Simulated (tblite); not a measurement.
A geometry optimisation, step by step.

Compound: C₅H₉BF₂N₂.
Atom-mapped SMILES: `[CH2:1]=[C:2]([B@@H-:3]([NH3+:4])[CH2:5][C:6]#[N:7])[CH:8]([F:9])[F:10]` (hydrogens: H11, H12 on C1; H13 on B3; H14, H15, H16 on N4; H17, H18 on C5; H19 on C8)
Bond orders are those of one Lewis drawing.

Computed with GFN2-xTB (tblite), gas phase: L-BFGS steps from a force-field or distance-geometry start until the largest atomic force falls under 0.01 eV/Å. 4 of its 145 geometries are shown.

Step 0: E = -863.8076 eV, largest atomic force 3.238 eV/Å
```
atom  x, y, z in Å  |  force x, y, z in eV/Å
C1      0.975   -0.155    1.615    0.466   0.360  -1.048
C2      0.862    0.049    0.289    1.281   0.014   2.639
B3     -0.344   -0.387   -0.546    0.519   0.687  -2.723
N4     -0.882   -1.763   -0.225   -1.513  -2.519   1.360
C5     -1.586    0.594   -0.521   -1.861   1.189  -0.246
C6     -1.417    1.766    0.298   -0.140   0.014  -0.361
N7     -1.275    2.706    0.938   -0.013  -0.136   0.049
C8      2.031    0.729   -0.370   -0.555  -0.413   0.119
F9      1.601    1.883   -0.961    0.716  -0.456   0.013
F10     2.527   -0.117   -1.339    0.042   0.633   0.077
H11     1.879    0.191    2.119   -0.564  -0.308   0.243
H12     0.180   -0.632    2.163    0.192   0.088   0.250
H13    -0.008   -0.449   -1.690    0.200  -0.129  -0.294
H14    -0.599   -2.106    0.716   -0.061   0.222  -0.649
H15    -0.556   -2.425   -0.932   -0.159   0.010   0.327
H16    -1.939   -1.736   -0.218    1.248  -0.214  -0.146
H17    -2.484    0.047   -0.127    0.314   0.614  -0.262
H18    -1.824    0.912   -1.581    0.017  -0.031   1.205
H19     2.847    0.904    0.363   -0.126   0.372  -0.553
```

Step 48: E = -864.5096 eV, largest atomic force 0.175 eV/Å
```
atom  x, y, z in Å  |  force x, y, z in eV/Å
C1      0.928   -0.126    1.546    0.019  -0.028   0.074
C2      0.857    0.047    0.233   -0.076  -0.018  -0.084
B3     -0.380   -0.358   -0.727   -0.001   0.050  -0.059
N4     -0.895   -1.826   -0.214   -0.018  -0.003   0.006
C5     -1.649    0.692   -0.507    0.134  -0.082   0.012
C6     -1.344    1.662    0.501   -0.110   0.136   0.010
N7     -1.097    2.422    1.322   -0.032  -0.028  -0.011
C8      2.029    0.714   -0.430   -0.067  -0.045   0.005
F9      1.649    1.596   -1.384    0.020   0.012  -0.010
F10     2.781   -0.227   -1.081    0.070   0.012  -0.024
H11     1.769    0.198    2.138    0.028   0.031  -0.017
H12     0.131   -0.573    2.119   -0.027  -0.054  -0.013
H13    -0.078   -0.476   -1.871   -0.044  -0.027   0.118
H14    -0.895   -1.815    0.805   -0.033  -0.016  -0.067
H15    -0.251   -2.539   -0.544    0.000   0.041   0.038
H16    -1.829   -2.019   -0.568    0.072  -0.006   0.030
H17    -2.555    0.165   -0.184    0.009   0.073  -0.106
H18    -1.871    1.230   -1.433   -0.020  -0.047   0.126
H19     2.691    1.244    0.271    0.078   0.003  -0.027
```

Step 96: E = -864.6976 eV, largest atomic force 0.320 eV/Å
```
atom  x, y, z in Å  |  force x, y, z in eV/Å
C1      1.163   -0.092    1.467    0.063  -0.077  -0.050
C2      0.953    0.122    0.174    0.027  -0.144  -0.120
B3     -0.336   -0.295   -0.699   -0.120  -0.133   0.092
N4     -1.008   -1.574    0.079   -0.177  -0.266  -0.012
C5     -1.539    0.828   -0.669    0.054   0.126   0.030
C6     -1.877    1.109    0.685   -0.044   0.007   0.083
N7     -2.100    1.242    1.804   -0.059  -0.043   0.003
C8      2.103    0.665   -0.625    0.015   0.060  -0.125
F9      1.720    1.582   -1.552   -0.045   0.031   0.065
F10     2.661   -0.355   -1.348    0.068  -0.004   0.014
H11     2.090    0.181    1.954   -0.076   0.008   0.002
H12     0.432   -0.567    2.102   -0.003   0.144   0.025
H13    -0.079   -0.639   -1.800    0.064  -0.027  -0.023
H14    -1.485   -1.199    0.899    0.080  -0.017   0.012
H15    -0.278   -2.219    0.366    0.041   0.036   0.043
H16    -1.685   -2.086   -0.490    0.130   0.212   0.020
H17    -2.418    0.422   -1.180    0.015   0.217  -0.025
H18    -1.240    1.766   -1.141   -0.038  -0.147  -0.081
H19     2.913    1.118   -0.033    0.004   0.015   0.048
```

Step 144: E = -864.7729 eV, largest atomic force 0.010 eV/Å
```
atom  x, y, z in Å  |  force x, y, z in eV/Å
C1      1.214   -0.071    1.450   -0.002   0.005  -0.001
C2      0.995    0.044    0.146    0.001  -0.002   0.001
B3     -0.334   -0.379   -0.660    0.001   0.000   0.004
N4     -1.053   -1.574    0.188    0.003  -0.004   0.001
C5     -1.415    0.879   -0.677    0.000   0.000  -0.009
C6     -2.006    0.999    0.611    0.001  -0.006  -0.003
N7     -2.456    0.940    1.667   -0.003   0.004   0.005
C8      2.096    0.648   -0.684   -0.001   0.002  -0.002
F9      1.641    1.678   -1.449    0.002   0.003  -0.001
F10     2.597   -0.266   -1.565    0.003   0.002   0.008
H11     2.129    0.260    1.919   -0.001  -0.005  -0.002
H12     0.480   -0.480    2.124    0.007   0.000   0.002
H13    -0.111   -0.794   -1.746   -0.005  -0.004   0.004
H14    -1.456   -1.155    1.028    0.004   0.000  -0.009
H15    -0.366   -2.277    0.445   -0.005   0.007  -0.004
H16    -1.794   -1.999   -0.361    0.000  -0.001   0.004
H17    -2.209    0.719   -1.409   -0.003   0.003  -0.001
H18    -0.909    1.808   -0.937   -0.002  -0.001   0.005
H19     2.947    1.030   -0.097   -0.001  -0.003  -0.001
```

**Question.** Summarise the path.

**Answer.** The energy falls by 0.9653 eV from step 0 to step 144; nine tenths of that is first reached at step 95. It falls at every step. The largest force goes from 3.238 to 0.010 eV/Å. Among the bonds B3–N4 changes most, from 1.512 to 1.633 Å; the atoms move by 0.905 Å rms after alignment.

**Question.** Follow the three bonds and two angles with the largest change from start to end.

**Answer.** 
| step | E above end (eV) | largest force (eV/Å) | B3–N4 (Å) | C2–B3 (Å) | B3–C5 (Å) | C2–B3–N4 (°) | C5–C6–N7 (°) |
| --- | --- | --- | --- | --- | --- | --- | --- |
| 0 | 0.9653 | 3.238 | 1.512 | 1.530 | 1.582 | 115.1 | 179.2 |
| 6 | 0.3993 | 0.422 | 1.652 | 1.601 | 1.642 | 108.4 | 178.1 |
| 13 | 0.3458 | 0.148 | 1.662 | 1.616 | 1.652 | 108.0 | 178.0 |
| 19 | 0.3270 | 0.190 | 1.649 | 1.619 | 1.664 | 106.7 | 178.2 |
| 25 | 0.3141 | 0.121 | 1.652 | 1.613 | 1.651 | 105.2 | 178.3 |
| 31 | 0.3054 | 0.097 | 1.649 | 1.615 | 1.654 | 104.5 | 179.0 |
| 38 | 0.2934 | 0.160 | 1.645 | 1.618 | 1.664 | 105.4 | 178.0 |
| 44 | 0.2786 | 0.126 | 1.646 | 1.613 | 1.650 | 106.2 | 177.6 |
| 50 | 0.2581 | 0.105 | 1.640 | 1.614 | 1.656 | 106.2 | 178.7 |
| 56 | 0.2497 | 0.108 | 1.637 | 1.612 | 1.663 | 106.6 | 178.0 |
| 63 | 0.2372 | 0.077 | 1.638 | 1.615 | 1.658 | 106.7 | 179.8 |
| 69 | 0.2277 | 0.146 | 1.646 | 1.610 | 1.651 | 106.7 | 179.0 |
| 75 | 0.2120 | 0.156 | 1.651 | 1.607 | 1.650 | 105.8 | 179.2 |
| 81 | 0.1888 | 0.168 | 1.636 | 1.617 | 1.654 | 104.4 | 178.4 |
| 88 | 0.1520 | 0.232 | 1.642 | 1.614 | 1.650 | 104.9 | 178.0 |
| 94 | 0.0997 | 0.216 | 1.638 | 1.613 | 1.646 | 104.9 | 175.2 |
| 100 | 0.0362 | 0.458 | 1.630 | 1.611 | 1.657 | 107.3 | 173.8 |
| 106 | 0.0132 | 0.152 | 1.631 | 1.609 | 1.657 | 106.9 | 173.0 |
| 113 | 0.0043 | 0.057 | 1.634 | 1.612 | 1.656 | 107.1 | 172.2 |
| 119 | 0.0021 | 0.045 | 1.634 | 1.612 | 1.657 | 107.4 | 172.3 |
| 125 | 0.0009 | 0.043 | 1.634 | 1.611 | 1.657 | 107.1 | 172.7 |
| 131 | 0.0005 | 0.018 | 1.632 | 1.611 | 1.658 | 107.0 | 172.5 |
| 138 | 0.0003 | 0.020 | 1.632 | 1.611 | 1.658 | 107.2 | 172.3 |
| 144 | 0.0000 | 0.010 | 1.633 | 1.611 | 1.658 | 107.2 | 172.0 |

What follows is the cost of the whole relaxation. Time: 0.9 s of wall time. Hardware: one thread, Arm Neoverse V2 (aarch64), on a shared host.
